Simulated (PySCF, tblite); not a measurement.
Species: C₂H₅F₃OSi.
Cartesian coordinates in Å at the GFN2-xTB level; atoms count from 1:
```
atom  x, y, z in Å
O1    -0.8961    1.1156    0.9436
C2    -1.2412   -0.1568    0.4494
C3     0.0797   -0.9066    0.3774
F4     0.2613   -1.6568    1.5084
F5     0.0435   -1.8313   -0.6321
Si6    1.5226    0.3671    0.1567
F7     1.0784    1.2962   -1.0772
H8    -1.6131    1.7411    0.7980
H9    -1.9528   -0.6656    1.1121
H10   -1.6569   -0.1014   -0.5628
H11    2.6697   -0.3824   -0.3288
H12    1.7060    1.1802    1.3357
```

Theory: CAM-B3LYP/def2-SVPD in PySCF (dipole) on a GFN2-xTB geometry, gas phase.

Masses are those of the commonest isotopes; rigid-rotor values at the optimised geometry. The values belong to one conformer with, in the numbering `[OH:1][CH2:2][C:3]([F:4])([F:5])[SiH2:6][F:7]`, H–O1–C2–C3 164°, O1–C2–C3–F4 95°, C2–C3–Si6–F7 -51°.

**Question.** What are A, B and C (MHz)?

**Answer.** Ia = 191.06, Ib = 272.56, Ic = 334.36 u·Å²; 505379 MHz·u·Å²/I gives A = 2645, B = 1854, C = 1511 MHz.

**Question.** What kind of rotor is it?

**Answer.** An asymmetric top. Ray's parameter κ = (2B − A − C)/(A − C) = -0.395; −1 is the prolate and +1 the oblate limit.

**Question.** What does the inertial defect say?

**Answer.** Not planar: Δ = Ic − Ia − Ib = -129.26 u·Å². For a rigid frame Δ = −2 Σ m c², so Σ m c² = 64.63 u·Å² lies off the ab plane: 6.49 from hydrogen and 58.14 from heavier atoms. The atom farthest from that plane is 1.82 Å away.

**Question.** Give the other two planar moments, Paa and Pbb, and the rms extents of the mass along the axes.

**Answer.** Paa = Σ m a² = (Ib + Ic − Ia)/2 = 207.93 and Pbb = Σ m b² = (Ia + Ic − Ib)/2 = 126.43 u·Å². With the mass M = 130.01 u, the rms extents √(P/M) along a, b and c are 1.26, 0.99, 0.71 Å.

**Question.** Which types of transition are allowed, and where do some lines up to J = 4 fall?

**Answer.** The dipole components are |μa| = 0.40 D, |μb| = 2.42 D, |μc| = 0.12 D. The squared components, which scale the intensities, stand as 0.03 : 1.00 : 0.00 (a : b : c). Some lines, for components of 0.1 D or more:

| type | branch | J(Ka,Kc) | MHz | lower level (cm⁻¹) |
| --- | --- | --- | --- | --- |
| b | Q | 1(1,0) ← 1(0,1) | 1134 | 0.112 |
| c | Q | 3(2,2) ← 3(1,2) | 1924 | 0.738 |
| b | Q | 3(2,2) ← 3(1,3) | 3965 | 0.670 |
| b | R | 1(1,1) ← 0(0,0) | 4157 | 0.000 |
| c | R | 1(1,0) ← 0(0,0) | 4499 | 0.000 |
| b | Q | 4(2,3) ← 4(1,4) | 4722 | 1.091 |
| c | R | 2(2,0) ← 1(1,0) | 9536 | 0.150 |
| b | R | 4(2,2) ← 3(3,1) | 9611 | 0.964 |
| b | R | 4(1,3) ← 3(2,2) | 11995 | 0.802 |
| b | R | 4(0,4) ← 3(1,3) | 12496 | 0.670 |
| a | R | 4(3,1) ← 3(3,0) | 13692 | 0.965 |
| c | R | 3(3,0) ← 2(2,0) | 14885 | 0.468 |
| c | R | 3(3,1) ← 2(2,1) | 14959 | 0.465 |
| b | R | 4(2,3) ← 3(1,2) | 15316 | 0.738 |
| c | R | 4(1,3) ← 3(0,3) | 16257 | 0.660 |
| c | R | 4(2,3) ← 3(1,3) | 17357 | 0.670 |
| b | R | 4(2,2) ← 3(1,3) | 18438 | 0.670 |
| c | R | 4(4,0) ← 3(3,0) | 20207 | 0.965 |

**Question.** Estimate the classical rotational partition function at 100 K, 200 K and 500 K.

**Answer.** Point group C1, symmetry number σ = 1; q = (√π/σ)·√((kT/h)³/(ABC)), k/h = 20836.6 MHz/K: 61900 at 100 K, 175000 at 200 K, 692000 at 500 K.

Its GFN2-xTB frequencies are all real (lowest 74 cm⁻¹). No vibrational averaging or centrifugal distortion is included, and the geometry carries the error of its method.

Time: 80 s wall (with the writing of density and orbital grids); peak memory 0.86 GiB. Hardware: Arm Neoverse N1, one thread, on a shared host. This is the CAM-B3LYP/def2-SVPD job that gave the dipole, with the excitations it also computed.
